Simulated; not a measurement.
Input:

Input:
```yaml
crystal:
  periodic: [false, false, false]
  atoms:
    - {symbol: O, position_ang: [1.46243519, -0.27158860, 0.05994183]}
    - {symbol: C, position_ang: [0.24139465, -0.07905500, 0.00928273]}
    - {symbol: C, position_ang: [-1.11361313, -0.60521022, -0.06015192]}
    - {symbol: C, position_ang: [-0.85028880, 0.75894935, -0.02411318]}
    - {symbol: H, position_ang: [-1.36443788, 1.72460404, -0.02964051]}
basis:
  gaussian:
    orbitals: def2-TZVPD
hamiltonian:
  xc: {name: B2PLYP}
total_charge: -1
magnetization: {spin_polarized: false}
correlation: {electrons: outside_noble_gas}
```

**Question.** Predict the final energy.

**Answer.** -189.98166 Eh (B2PLYP/def2-TZVPD). The basis has 160 functions.

It need not be the lowest isomer of its formula. Whether it binds its extra electron was not tested at this geometry.
